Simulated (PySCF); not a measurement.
Predicted microwave data (PySCF 2.14.0, PBE0-D3(BJ)/def2-SVP geometry optimisation, gas phase) for one isomer of C7H14Ge:

| Property | Result |
| --- | --- |
| Rotational constants | A = 1494, B = 1093, C = 668.5 MHz |
| Dipole components | \|μa\| = 0.37 D, \|μb\| = 0.49 D, \|μc\| = 0.07 D |
| Inertial defect | -44.69 u·Å² |
| κ | 0.03 |

Problem. Which candidate fits, each taken in the one conformer that was computed?
A. `[CH2:1]=[CH:2][C@@H:3]1[GeH2:4][CH2:5][C@H:6]1[CH2:7][CH3:8]` with C1–C2–C3–Ge4 -122°, C5–C6–C7–C8 -63°, C2–C3–Ge4–C5 -140°, C3–Ge4–C5–C6 18°, Ge4–C5–C6–C7 -149°, C2–C3–C6–C5 149°
B. `[CH2:1]=[CH:2][CH2:3][C@H:4]1[CH2:5][CH2:6][GeH2:7][CH2:8]1` with C1–C2–C3–C4 -114°, C2–C3–C4–C5 177°, C3–C4–C5–C6 179°, C4–C5–C6–Ge7 -38°, C5–C6–Ge7–C8 14°, C6–Ge7–C8–C4 13°
C. `[CH2:1]=[CH:2][CH2:3][Ge@H:4]1[CH2:5][C@@H:6]([CH3:7])[CH2:8]1` with C1–C2–C3–Ge4 102°, C2–C3–Ge4–C5 -167°, C3–Ge4–C5–C6 132°, Ge4–C5–C6–C7 -148°, C5–C6–C8–Ge4 22°, C3–Ge4–C8–C6 -133°

Solution. A. It is C=C[C@@H]1[GeH2][CH2][C@H]1CC, an asymmetric top, point group C1. The candidates at the same level (rigid rotor, commonest isotopes):

```json
{"SMILES": "C=CC[C@H]1C[CH2][GeH2][CH2]1", "A (MHz)": "3333", "B (MHz)": "647.0", "C (MHz)": "574.8", "μa (D)": "0.14", "μb (D)": "0.43", "μc (D)": "0.07", "Δ (u·Å²)": "-53.43", "point group": "C1", "rotor": "near-prolate asymmetric top"}
{"SMILES": "C=C[C@@H]1[GeH2][CH2][C@H]1CC", "A (MHz)": "1494", "B (MHz)": "1093", "C (MHz)": "668.5", "μa (D)": "0.37", "μb (D)": "0.49", "μc (D)": "0.07", "Δ (u·Å²)": "-44.69", "point group": "C1", "rotor": "asymmetric top"}
{"SMILES": "C=C[CH2][Ge@H]1[CH2][C@@H](C)[CH2]1", "A (MHz)": "3214", "B (MHz)": "783.5", "C (MHz)": "704.9", "μa (D)": "0.21", "μb (D)": "0.17", "μc (D)": "0.36", "Δ (u·Å²)": "-85.25", "point group": "C1", "rotor": "near-prolate asymmetric top"}
```

`C=C[CH2][Ge@H]1[CH2][C@@H](C)[CH2]1` has A 115 % too high; `C=CC[C@H]1C[CH2][GeH2][CH2]1` has A 123 % too high. No structure here is proved a minimum.

Run times: 3 timed runs behind this (PBE0-D3(BJ)/def2-SVP geometry optimisation; inputs of 22 atoms) took 2.6 to 8.7 min of wall time each, on one thread of Arm Neoverse N1 or Arm Neoverse V1. The hosts were shared, so the times are rough.
